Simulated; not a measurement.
`C[O][Mo]([OH])([OH])([O]C)([O]C)[O]C`, relaxed with RKS PBE0-D4/def2-TZVP from a PBE-D4/def2-SVP geometry. The force threshold is 0.005 eV/Å; the program also tests the step.

The species carries charge 0 and has multiplicity 1. Mo takes the def2 core potential.

Start:

```xyz
25

C    -2.055    0.034    2.249
O    -0.736   -0.137    1.835
Mo    0.133   -0.100    0.148
O    -1.639   -0.423   -0.633
O    -0.339    1.806    0.070
O     0.785    0.152   -1.649
C     0.158    0.629   -2.796
O     1.717    0.385    1.061
C     1.962    1.363    2.024
O     0.532   -1.921   -0.078
C     0.705   -2.794   -1.151
H    -2.280    1.116    2.396
H    -2.216   -0.490    3.217
H    -2.757   -0.383    1.489
H    -2.210    0.368   -0.643
H     0.001    2.295   -0.702
H    -0.876    0.211   -2.870
H     0.735    0.339   -3.701
H     0.079    1.745   -2.795
H     1.423    1.109    2.967
H     1.576    2.348    1.667
H     3.051    1.437    2.230
H    -0.273   -3.242   -1.443
H     1.118   -2.235   -2.024
H     1.404   -3.612   -0.869
```

(1) How much energy does the relaxation release, and in how many steps? (Best estimate.)

(2) Which bonds change most? (Estimate.)

(3) Give the relaxed structure. (Estimate.)

Answers

(1) The calculation gave: 15.82 kJ/mol, in 15 steps, 2 of them rejected.

(2) Computed: Mo3–O6 from 1.928 to 1.893 Å; Mo3–O8 from 1.892 to 1.857 Å; Mo3–O10 from 1.878 to 1.849 Å; O2–Mo3 from 1.899 to 1.875 Å.

(3) Computed: 
```xyz
25

C    -1.941    0.057    2.185
O    -0.629   -0.175    1.800
Mo    0.226   -0.104    0.132
O    -1.486   -0.631   -0.641
O    -0.485    1.708    0.073
O     0.840    0.241   -1.625
C     0.223    0.717   -2.767
O     1.741    0.475    1.038
C     1.936    1.379    2.074
O     0.696   -1.877   -0.102
C     0.576   -2.775   -1.156
H    -2.210    1.100    1.975
H    -2.043   -0.127    3.258
H    -2.622   -0.608    1.639
H    -2.167    0.044   -0.617
H    -0.392    2.198   -0.746
H    -0.777    0.272   -2.869
H     0.822    0.460   -3.645
H     0.123    1.813   -2.747
H     1.375    1.051    2.957
H     1.565    2.367    1.775
H     3.000    1.440    2.315
H    -0.484   -2.922   -1.391
H     1.084   -2.373   -2.041
H     1.030   -3.729   -0.875
```

Wall times of runs on this molecule (25 atoms): PBE0-D4/def2-SVP single point, 2.9 s on 11 threads; PBE0-D4/def2-TZVP relaxation, 27 s on one NVIDIA H100 GPU, with 11 threads. The processor was AMD EPYC 7R13. The hosts were shared, so the times are rough. The program was a development build.
